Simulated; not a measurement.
`CB(O)[SiH2]O` at its PBE0-D4/def2-TZVP geometry, where that method's forces vanish. The species carries charge 0 and has multiplicity 1.

```json
{"atom": "C1", "x (Å)": "-1.340", "y (Å)": "0.593", "z (Å)": "-1.382"}
{"atom": "B2", "x (Å)": "-0.669", "y (Å)": "0.008", "z (Å)": "-0.100"}
{"atom": "O3", "x (Å)": "-1.450", "y (Å)": "-0.520", "z (Å)": "0.875"}
{"atom": "Si4", "x (Å)": "1.323", "y (Å)": "-0.068", "z (Å)": "0.312"}
{"atom": "O5", "x (Å)": "1.286", "y (Å)": "-0.807", "z (Å)": "1.809"}
{"atom": "H6", "x (Å)": "-0.978", "y (Å)": "0.072", "z (Å)": "-2.276"}
{"atom": "H7", "x (Å)": "-2.430", "y (Å)": "0.526", "z (Å)": "-1.359"}
{"atom": "H8", "x (Å)": "-1.057", "y (Å)": "1.643", "z (Å)": "-1.522"}
{"atom": "H9", "x (Å)": "-0.930", "y (Å)": "-0.853", "z (Å)": "1.618"}
{"atom": "H10", "x (Å)": "2.000", "y (Å)": "1.261", "z (Å)": "0.404"}
{"atom": "H11", "x (Å)": "2.137", "y (Å)": "-0.875", "z (Å)": "-0.648"}
{"atom": "H12", "x (Å)": "2.108", "y (Å)": "-0.980", "z (Å)": "2.267"}
```

For each bond, give half the difference of the two atoms' forces along it (eV/Å; positive pushes the atoms apart) under PBE-D4, r2SCAN-D4, B3LYP-D4, ωB97M-V in def2-TZVPP. (Estimate.)

Computed: 
| bond | length (Å) | PBE-D4 | r2SCAN-D4 | B3LYP-D4 | ωB97M-V |
| --- | --- | --- | --- | --- | --- |
| C1–B2 | 1.562 | -0.13 | -0.06 | 0.02 | 0.08 |
| C1–H6 | 1.096 | 0.13 | 0.00 | -0.04 | -0.06 |
| C1–H7 | 1.092 | 0.12 | -0.02 | -0.03 | -0.06 |
| C1–H8 | 1.096 | 0.13 | 0.00 | -0.04 | -0.06 |
| B2–O3 | 1.356 | 0.38 | 0.25 | 0.12 | 0.15 |
| B2–Si4 | 2.035 | -0.18 | -0.06 | -0.02 | -0.07 |
| O3–H9 | 0.966 | 0.38 | -0.02 | -0.03 | -0.10 |
| Si4–O5 | 1.670 | 0.31 | 0.04 | 0.17 | 0.17 |
| Si4–H10 | 1.495 | 0.05 | -0.02 | -0.10 | -0.14 |
| Si4–H11 | 1.495 | 0.05 | -0.02 | -0.10 | -0.14 |
| O5–H12 | 0.957 | 0.33 | 0.02 | -0.02 | -0.06 |

B3LYP here is the variant with VWN-RPA as its local correlation; programs differ in this.

Wall-clock times of runs on this molecule (12 atoms): PBE-D4/def2-TZVPP single point, 2.7 s; PBE0-D4/def2-TZVPP single point, 3 s; r2SCAN-D4/def2-TZVPP single point, 5.5 s; B97M-V/def2-TZVPP single point, 10 s; PBE0-D4/def2-TZVP relaxation, 32 s; PBE0-D4/def2-TZVP vibrational analysis, 2.8 min. They ran on 4 threads of Arm Neoverse V1. The hosts were shared with other jobs. The program was a development build.
